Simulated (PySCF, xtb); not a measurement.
(E)-1,1-difluorobut-2-ene (C₄H₆F₂), SMILES C/C=C/C(F)F. One conformer was computed; it need not be the lowest.

Harmonic wavenumbers (cm⁻¹) from GFN2-xTB in xtb at its own minimum, in rising order: 53, 161, 169, 188, 356, 414, 498, 640, 762, 908, 987, 994, 1006, 1039, 1122, 1139, 1242, 1264, 1277, 1294, 1398, 1468, 1475, 1732, 2848, 3009, 3023, 3048, 3070, 3089.

What does PBE-D3(BJ)/def2-SVP in PySCF 2.14.0 give at its own minimum? (Estimate from the structure and the level; the computed values follow.)

88, 171, 194, 205, 362, 426, 529, 666, 792, 888, 962, 972, 1016, 1053, 1112, 1142, 1243, 1270, 1330, 1340, 1353, 1398, 1407, 1713, 2941, 2960, 3029, 3068, 3092, 3097. Paired by order, the mean absolute difference is 27 cm⁻¹ and the zero-point energies are 56.7 and 56.9 kcal/mol.
